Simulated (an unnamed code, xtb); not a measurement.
AlB2H3N: which of two structures lies lower

Structure X is a doublet given by its coordinates and structure Y is `B=[N][Al][BH2]`, a doublet. Both are isolated molecules in the gas phase, relaxed with BLYP-D3(BJ)/def2-SVP; the shapes shown needn't be the lowest conformers.

X (Å):

```xyz
7

Al   -0.8017   -0.2176   -2.3541
B    -1.2156   -1.0484    0.2924
B    -0.5844   -2.4856   -1.9439
N    -0.8876   -1.8093   -0.8583
H    -2.3837   -0.8633    0.5720
H    -0.3235   -0.5914    0.9797
H    -0.3353   -3.4961   -2.5328
```

Close contacts (Å): Al1–B3 2.31, Al1–N4 2.19, B2–N4 1.42, B3–N4 1.31, B2–H5 1.22, B2–H6 1.22, B3–H7 1.20.

Y (Å):

```xyz
7

Al   -1.2402   -1.6499   -0.6212
B    -1.8619   -0.7170    1.0612
B     0.3145   -2.3714   -3.1490
N    -0.3240   -2.0577   -2.0950
H    -1.4655   -1.1472    2.1236
H    -2.7969    0.0499    0.9703
H     0.9073   -2.6664   -4.1313
```

Quicker runs give these differences E(Y) − E(X): GFN2-xTB −37.6 kJ/mol; HF/STO-3G +65.8 kJ/mol (at GFN2-xTB geometries); r2SCAN-D4/def2-SVP +43.9 kJ/mol (at GFN2-xTB geometries).

Q: Which of the two would you expect CCSD(T)/def2-SVP + ΔMP2/def2-TZVPP electronic energies to favour?

A: Structure X; the calculation gives E(Y) − E(X) = +57.7 kJ/mol.

How the difference moves with the method:

```
                             level              geometry  E(Y) − E(X) (kJ/mol)  departure from the last row (kJ/mol)  job, with rough time for the two
                          GFN2-xTB              GFN2-xTB                   −37.6                                 −95.3                      optimisation
                         HF/STO-3G              GFN2-xTB                   +65.8                                  +8.1              single point, 0.48 s
                r2SCAN-D4/def2-SVP              GFN2-xTB                   +43.9                                 −13.8               single point, 8.1 s
              BLYP-D3(BJ)/def2-SVP  BLYP-D3(BJ)/def2-SVP                   +62.0                                  +4.3                optimisation, 89 s
                       HF/def2-SVP  BLYP-D3(BJ)/def2-SVP                   +38.6                                 −19.1           part of the CCSD(T) run
                      MP2/def2-SVP  BLYP-D3(BJ)/def2-SVP                   +53.4                                  −4.3           part of the CCSD(T) run
                  CCSD(T)/def2-SVP  BLYP-D3(BJ)/def2-SVP                   +64.5                                  +6.7                      single point
CCSD(T)/def2-SVP + ΔMP2/def2-TZVPP  BLYP-D3(BJ)/def2-SVP                   +57.7                                                      single point, 33 s
```

GFN2-xTB puts the two in the other order. The largest departure from CCSD(T)/def2-SVP + ΔMP2/def2-TZVPP is that of GFN2-xTB, 95.3 kJ/mol. The last row adds to CCSD(T) the change of the MP2 difference between the two basis sets, here −6.7 kJ/mol.

With harmonic frequencies from BLYP-D3(BJ)/def2-SVP (ideal gas, rigid rotor, one conformer each, 298.15 K, 1 atm): the zero-point term adds −4.3 kJ/mol; ΔH is +55.0 and ΔG +52.2 kJ/mol.

Open shells are spin-unrestricted, with notable spin contamination under HF/STO-3G. The correlated steps freeze 8 core orbitals. Run with the unnamed code, xtb 6.7.1; the last row on 1 thread of Arm Neoverse V1 on a shared host.
